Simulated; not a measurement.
# Nudged elastic band run: CH₉BO₂Si₂

input.yaml

```yaml
crystal:
  periodic: [false, false, false]
  atoms:
    - { symbol: O, position_ang: [-2.219866, -1.419753, -1.594235] }
    - { symbol: C, position_ang: [-0.956038, -0.94082, -1.146811] }
    - { symbol: B, position_ang: [-0.326593, -1.367026, 0.158175] }
    - { symbol: Si, position_ang: [1.477357, -0.646616, 0.648739] }
    - { symbol: Si, position_ang: [1.004591, 1.653257, 0.850584] }
    - { symbol: O, position_ang: [-0.484249, 1.75294, -0.076273] }
    - { symbol: H, position_ang: [-2.653288, -1.932264, -0.867104] }
    - { symbol: H, position_ang: [-0.317246, -0.789067, -2.036346] }
    - { symbol: H, position_ang: [-1.024303, 0.161083, -0.716802] }
    - { symbol: H, position_ang: [-1.010894, -1.897972, 1.009838] }
    - { symbol: H, position_ang: [2.061295, -1.125971, 1.963424] }
    - { symbol: H, position_ang: [2.5487, -0.783727, -0.420199] }
    - { symbol: H, position_ang: [0.75635, 2.094841, 2.285568] }
    - { symbol: H, position_ang: [2.046578, 2.580512, 0.240224] }
    - { symbol: H, position_ang: [-0.924094, 2.610082, -0.269681] }
basis:
  gaussian: { orbitals: "6-31G" }
hamiltonian:
  xc: lda
neb:
  order_check: false
  images: 5
  f_tol: 0.05
  max_iterations: 48
  final_atoms:
    - { symbol: O, position_ang: [-1.99711936, -0.11299038, -1.03540124] }
    - { symbol: C, position_ang: [-0.77777288, -0.92662271, -1.2334646] }
    - { symbol: B, position_ang: [-0.11180836, -1.21988184, 0.15065942] }
    - { symbol: Si, position_ang: [1.70506533, -0.67132801, 0.56608226] }
    - { symbol: Si, position_ang: [0.65191409, 1.51326912, 0.90909154] }
    - { symbol: O, position_ang: [-0.56376712, 1.86778615, -0.23742905] }
    - { symbol: H, position_ang: [-2.57097671, -0.53363046, -0.34548367] }
    - { symbol: H, position_ang: [-1.02233297, -1.8647814, -1.78059371] }
    - { symbol: H, position_ang: [-0.16438331, -0.30675167, -1.91301646] }
    - { symbol: H, position_ang: [-0.8566749, -1.498851, 1.07117196] }
    - { symbol: H, position_ang: [2.3567259, -1.04946867, 1.87766223] }
    - { symbol: H, position_ang: [2.7170133, -0.52509562, -0.55139329] }
    - { symbol: H, position_ang: [0.15945713, 1.50672954, 2.35270496] }
    - { symbol: H, position_ang: [1.73271003, 2.56303648, 0.74887979] }
    - { symbol: H, position_ang: [-1.27975017, 1.20807946, -0.55036914] }
  initial_path:
    images:
      - { positions_ang: [[-2.219866, -1.419753, -1.594235], [-0.956038, -0.94082, -1.146811], [-0.326593, -1.367026, 0.158175], [1.477357, -0.646616, 0.648739], [1.004591, 1.653257, 0.850584], [-0.484249, 1.75294, -0.076273], [-2.653288, -1.932264, -0.867104], [-0.317246, -0.789067, -2.036346], [-1.024303, 0.161083, -0.716802], [-1.010894, -1.897972, 1.009838], [2.061295, -1.125971, 1.963424], [2.5487, -0.783727, -0.420199], [0.75635, 2.094841, 2.285568], [2.046578, 2.580512, 0.240224], [-0.924094, 2.610082, -0.269681]] }
      - { positions_ang: [[-2.24577838, -1.26402031, -1.23525518], [-0.98943737, -1.01413721, -1.10035338], [-0.25299587, -1.40108756, 0.17077083], [1.50905846, -0.55345655, 0.60661526], [0.96235067, 1.67646045, 0.87309404], [-0.2733927, 1.97358726, -0.20735676], [-2.7282139, -1.49955862, -1.01594417], [-0.5589979, -1.2028533, -1.91755194], [-0.90648831, 0.01547089, -0.9978399], [-0.77242613, -2.05889476, 0.98898945], [2.11233975, -1.05007351, 1.88131207], [2.49673247, -0.65672504, -0.49224687], [0.46133317, 1.98992355, 2.20277065], [2.04379151, 2.56596169, 0.59640367], [-0.87957548, 2.42890202, -0.32430677]] }
      - { positions_ang: [[-2.27169076, -1.10828762, -0.87627535], [-1.02283673, -1.08745442, -1.05389576], [-0.17939874, -1.43514912, 0.18336665], [1.54075992, -0.46029711, 0.56449151], [0.92011034, 1.6996639, 0.89560408], [-0.06253639, 2.19423452, -0.33844052], [-2.8031398, -1.06685323, -1.16478435], [-0.80074981, -1.6166396, -1.79875787], [-0.78867362, -0.13014122, -1.2788778], [-0.53395827, -2.21981752, 0.96814091], [2.1633845, -0.97417603, 1.79920014], [2.44476494, -0.52972308, -0.56429473], [0.16631635, 1.8850061, 2.11997331], [2.04100503, 2.55141138, 0.95258333], [-0.83505696, 2.24772205, -0.37893254]] }
      - { positions_ang: [[-2.29760314, -0.95255492, -0.51729553], [-1.0562361, -1.16077163, -1.00743814], [-0.1058016, -1.46921068, 0.19596248], [1.57246138, -0.36713766, 0.52236777], [0.87787001, 1.72286734, 0.91811412], [0.14831991, 2.41488178, -0.46952428], [-2.8780657, -0.63414785, -1.31362452], [-1.04250171, -2.03042591, -1.67996381], [-0.67085893, -0.27575333, -1.55991571], [-0.2954904, -2.38074029, 0.94729236], [2.21442925, -0.89827854, 1.7170882], [2.39279741, -0.40272111, -0.6363426], [-0.12870048, 1.78008866, 2.03717596], [2.03821854, 2.53686107, 1.308763], [-0.79053845, 2.06654207, -0.43355831]] }
      - { positions_ang: [[-2.19744188, -0.67270007, -0.68999743], [-0.96341502, -1.08272199, -1.0827803], [-0.10780385, -1.38610107, 0.18086146], [1.6166627, -0.46853444, 0.53693926], [0.80255137, 1.65300127, 0.91510659], [-0.08904243, 2.23251657, -0.3921592], [-2.7757027, -0.60064205, -0.9909109], [-1.0357788, -1.97521107, -1.71350711], [-0.50203372, -0.28608611, -1.67761596], [-0.4825519, -2.08677719, 0.98858556], [2.26186147, -0.94867525, 1.77061288], [2.50086938, -0.44351262, -0.60802616], [-0.03264794, 1.68896895, 2.14235229], [1.93638237, 2.54558621, 1.12213526], [-0.95360902, 1.78038787, -0.47249525]] }
      - { positions_ang: [[-2.09728062, -0.39284523, -0.86269934], [-0.87059395, -1.00467235, -1.15812245], [-0.10980611, -1.30299145, 0.16576044], [1.66086401, -0.56993123, 0.55151076], [0.72723273, 1.5831352, 0.91209906], [-0.32640477, 2.05015136, -0.31479412], [-2.67333971, -0.56713626, -0.66819729], [-1.02905588, -1.91999623, -1.74705041], [-0.33320851, -0.29641889, -1.79531621], [-0.6696134, -1.7928141, 1.02987876], [2.30929368, -0.99907196, 1.82413755], [2.60894134, -0.48430412, -0.57970972], [0.0634046, 1.59784924, 2.24752863], [1.8345462, 2.55431134, 0.93550753], [-1.1166796, 1.49423367, -0.5114322]] }
      - { positions_ang: [[-1.99711936, -0.11299038, -1.03540124], [-0.77777288, -0.92662271, -1.2334646], [-0.11180836, -1.21988184, 0.15065942], [1.70506533, -0.67132801, 0.56608226], [0.65191409, 1.51326912, 0.90909154], [-0.56376712, 1.86778615, -0.23742905], [-2.57097671, -0.53363046, -0.34548367], [-1.02233297, -1.8647814, -1.78059371], [-0.16438331, -0.30675167, -1.91301646], [-0.8566749, -1.498851, 1.07117196], [2.3567259, -1.04946867, 1.87766223], [2.7170133, -0.52509562, -0.55139329], [0.15945713, 1.50672954, 2.35270496], [1.73271003, 2.56303648, 0.74887979], [-1.27975017, 1.20807946, -0.55036914]] }
```

Launched with:

```bash
$ dft run input.yaml --threads 1 --pin off --max-ram 2048MiB --backend cpu --events-out ev --progress --plain --runs-dir out
```

Output, in part (warnings, iteration lines, the closing report on the highest movable image, with atoms numbered from 0):

```
NEB end point (image 0): max|allowed force component| = 9.499e-3 eV/Å (the criterion of neb.relax_end_points is 1.000e-2)
NEB end point (image 6): max|allowed force component| = 1.232e-2 eV/Å (the criterion of neb.relax_end_points is 1.000e-2)
NEB iter   1: max|band force component| = 8.103e1 eV/Å  barrier→ = 15.1327 eV  barrier← = 15.3494 eV  Δτ_max = 0.1995 Å  (191 SCF iters)
NEB iter   2: max|band force component| = 1.539e1 eV/Å  barrier→ = 2.4228 eV  barrier← = 2.6395 eV  Δτ_max = 0.2000 Å  (156 SCF iters)
NEB iter   3: max|band force component| = 8.989e0 eV/Å  barrier→ = 1.4122 eV  barrier← = 1.6289 eV  Δτ_max = 0.2000 Å  (140 SCF iters)
NEB iter   4: max|band force component| = 3.050e0 eV/Å  barrier→ = 0.6885 eV  barrier← = 0.9051 eV  Δτ_max = 0.2000 Å  (149 SCF iters)
NEB iter   5: max|band force component| = 1.450e0 eV/Å  barrier→ = 0.3791 eV  barrier← = 0.5958 eV  Δτ_max = 0.1430 Å  (139 SCF iters)
NEB iter   6: max|band force component| = 1.205e0 eV/Å  barrier→ = 0.2786 eV  barrier← = 0.4952 eV  Δτ_max = 0.1986 Å  (139 SCF iters)
NEB iter   7: max|band force component| = 8.325e-1 eV/Å  barrier→ = 0.2484 eV  barrier← = 0.4650 eV  Δτ_max = 0.1794 Å  (138 SCF iters)
NEB iter   8: max|band force component| = 5.760e-1 eV/Å  barrier→ = 0.2405 eV  barrier← = 0.4572 eV  Δτ_max = 0.1911 Å  (139 SCF iters)
NEB iter   9: max|band force component| = 5.407e-1 eV/Å  barrier→ = 0.2127 eV  barrier← = 0.4293 eV  Δτ_max = 0.2000 Å  (139 SCF iters)
NEB iter  10: max|band force component| = 4.416e-1 eV/Å  barrier→ = 0.2363 eV  barrier← = 0.4530 eV  CI = image 3  Δτ_max = 0.1952 Å  (141 SCF iters)
NEB iter  11: max|band force component| = 2.102e-1 eV/Å  barrier→ = 0.2348 eV  barrier← = 0.4514 eV  CI = image 3  Δτ_max = 0.2000 Å  (139 SCF iters)
NEB iter  12: max|band force component| = 3.475e-1 eV/Å  barrier→ = 0.2613 eV  barrier← = 0.4780 eV  CI = image 3  Δτ_max = 0.0987 Å  (139 SCF iters)
NEB iter  13: max|band force component| = 3.248e-1 eV/Å  barrier→ = 0.2663 eV  barrier← = 0.4830 eV  CI = image 3  Δτ_max = 0.1950 Å  (136 SCF iters)
NEB iter  14: max|band force component| = 2.169e-1 eV/Å  barrier→ = 0.2494 eV  barrier← = 0.4661 eV  CI = image 3  Δτ_max = 0.1979 Å  (140 SCF iters)
NEB iter  15: max|band force component| = 1.371e-1 eV/Å  barrier→ = 0.2413 eV  barrier← = 0.4580 eV  CI = image 3  Δτ_max = 0.1451 Å  (137 SCF iters)
NEB iter  16: max|band force component| = 1.572e-1 eV/Å  barrier→ = 0.2305 eV  barrier← = 0.4472 eV  CI = image 3  Δτ_max = 0.0734 Å  (134 SCF iters)
NEB iter  17: max|band force component| = 1.049e-1 eV/Å  barrier→ = 0.2229 eV  barrier← = 0.4396 eV  CI = image 3  Δτ_max = 0.0734 Å  (139 SCF iters)
NEB iter  18: max|band force component| = 8.619e-2 eV/Å  barrier→ = 0.2174 eV  barrier← = 0.4340 eV  CI = image 3  Δτ_max = 0.0734 Å  (138 SCF iters)
NEB iter  19: max|band force component| = 1.401e-1 eV/Å  barrier→ = 0.2129 eV  barrier← = 0.4295 eV  CI = image 3  Δτ_max = 0.0368 Å  (138 SCF iters)
NEB iter  20: max|band force component| = 9.644e-2 eV/Å  barrier→ = 0.2109 eV  barrier← = 0.4275 eV  CI = image 3  Δτ_max = 0.0367 Å  (137 SCF iters)
NEB iter  21: max|band force component| = 1.024e-1 eV/Å  barrier→ = 0.2093 eV  barrier← = 0.4259 eV  CI = image 3  Δτ_max = 0.0183 Å  (141 SCF iters)
NEB iter  22: max|band force component| = 7.304e-2 eV/Å  barrier→ = 0.2088 eV  barrier← = 0.4254 eV  CI = image 3  Δτ_max = 0.0183 Å  (118 SCF iters)
NEB iter  23: max|band force component| = 8.240e-2 eV/Å  barrier→ = 0.2084 eV  barrier← = 0.4251 eV  CI = image 3  Δτ_max = 0.0183 Å  (120 SCF iters)
NEB iter  24: max|band force component| = 1.016e-1 eV/Å  barrier→ = 0.2081 eV  barrier← = 0.4248 eV  CI = image 3  Δτ_max = 0.0183 Å  (119 SCF iters)
NEB iter  25: max|band force component| = 1.181e-1 eV/Å  barrier→ = 0.2079 eV  barrier← = 0.4245 eV  CI = image 3  Δτ_max = 0.0367 Å  (120 SCF iters)
NEB iter  26: max|band force component| = 1.373e-1 eV/Å  barrier→ = 0.2072 eV  barrier← = 0.4239 eV  CI = image 3  Δτ_max = 0.0367 Å  (132 SCF iters)
NEB iter  27: max|band force component| = 1.339e-1 eV/Å  barrier→ = 0.2066 eV  barrier← = 0.4232 eV  CI = image 3  Δτ_max = 0.0367 Å  (135 SCF iters)
NEB iter  28: max|band force component| = 1.209e-1 eV/Å  barrier→ = 0.2059 eV  barrier← = 0.4226 eV  CI = image 3  Δτ_max = 0.0733 Å  (131 SCF iters)
NEB iter  29: max|band force component| = 1.099e-1 eV/Å  barrier→ = 0.2060 eV  barrier← = 0.4227 eV  CI = image 3  Δτ_max = 0.0730 Å  (137 SCF iters)
NEB iter  30: max|band force component| = 7.753e-2 eV/Å  barrier→ = 0.2053 eV  barrier← = 0.4219 eV  CI = image 3  Δτ_max = 0.0733 Å  (140 SCF iters)
NEB iter  31: max|band force component| = 1.139e-1 eV/Å  barrier→ = 0.2054 eV  barrier← = 0.4220 eV  CI = image 3  Δτ_max = 0.0366 Å  (133 SCF iters)
NEB iter  32: max|band force component| = 9.811e-2 eV/Å  barrier→ = 0.2055 eV  barrier← = 0.4221 eV  CI = image 3  Δτ_max = 0.0367 Å  (134 SCF iters)
NEB iter  33: max|band force component| = 9.660e-2 eV/Å  barrier→ = 0.2054 eV  barrier← = 0.4220 eV  CI = image 3  Δτ_max = 0.0184 Å  (117 SCF iters)
NEB iter  34: max|band force component| = 6.520e-2 eV/Å  barrier→ = 0.2053 eV  barrier← = 0.4220 eV  CI = image 3  Δτ_max = 0.0367 Å  (117 SCF iters)
NEB iter  35: max|band force component| = 4.731e-2 eV/Å  barrier→ = 0.2053 eV  barrier← = 0.4220 eV  CI = image 3  Δτ_max = 0.0000 Å  (259 SCF iters)
Total energy: -21592.53670066 eV, -793.5110878022 hartree
Atom 0 at    -2.362071    -1.157890    -1.011158 Å, force     0.000469     0.000288    -0.000012 eV/Å
Atom 1 at    -0.938665    -0.958724    -1.036071 Å, force     0.003663    -0.005413    -0.000685 eV/Å
Atom 2 at    -0.273238    -1.260825     0.319935 Å, force     0.002531    -0.002893    -0.002011 eV/Å
Atom 3 at     1.589756    -0.629650     0.606261 Å, force    -0.001070    -0.003708    -0.002827 eV/Å
Atom 4 at     0.966354     1.655521     0.887616 Å, force     0.000739     0.004530    -0.003376 eV/Å
Atom 5 at    -0.446224     1.982969    -0.092692 Å, force     0.000850    -0.005278     0.006725 eV/Å
Atom 6 at    -2.750825    -0.992749    -1.905875 Å, force     0.000474    -0.000184    -0.000201 eV/Å
Atom 7 at    -0.414807    -1.572657    -1.816045 Å, force    -0.004313     0.002770     0.000305 eV/Å
Atom 8 at    -0.666669     0.106461    -1.288813 Å, force     0.000189     0.001331     0.000649 eV/Å
Atom 9 at    -0.932622    -1.654756     1.253259 Å, force    -0.001048     0.004562     0.002314 eV/Å
Atom 10 at     2.332914    -1.105628     1.836718 Å, force    -0.001139     0.000539     0.000808 eV/Å
Atom 11 at     2.512398    -0.679104    -0.599587 Å, force    -0.000835     0.001730     0.000847 eV/Å
Atom 12 at     0.695493     1.961404     2.355615 Å, force    -0.000911    -0.001141    -0.000426 eV/Å
Atom 13 at     1.994893     2.621189     0.345446 Å, force     0.000080     0.001184     0.001013 eV/Å
Atom 14 at    -1.328388     1.633938     0.174491 Å, force     0.000323     0.001684    -0.003122 eV/Å
Dipole moment:     0.017295    -0.050034    -0.174165 e Å
```

The run converged. A vibrational analysis at the climbing image gives one clearly imaginary mode, 100i cm⁻¹: a first-order saddle point. Limits of this set-up: no polarisation functions.

Final band (atoms are numbered from 1 in the order of the input):

| image | path coordinate (Å) | energy (kJ/mol) | dihedral H14–Si5–O6–H15 (°) |
| --- | --- | --- | --- |
| 0 | 0.00 | 0.0 | -53 |
| 1 | 1.10 | 11.3 | -63 |
| 2 | 2.19 | 12.9 | -80 |
| 3 | 3.29 | 19.8 | -166 |
| 4 | 4.88 | -7.8 | 160 |
| 5 | 6.48 | -11.1 | 174 |
| 6 | 8.08 | -20.9 | 162 |

Time of the run: 9.6 min on 1 thread of Arm Neoverse V2, on a shared host, peak memory 0.14 GiB.
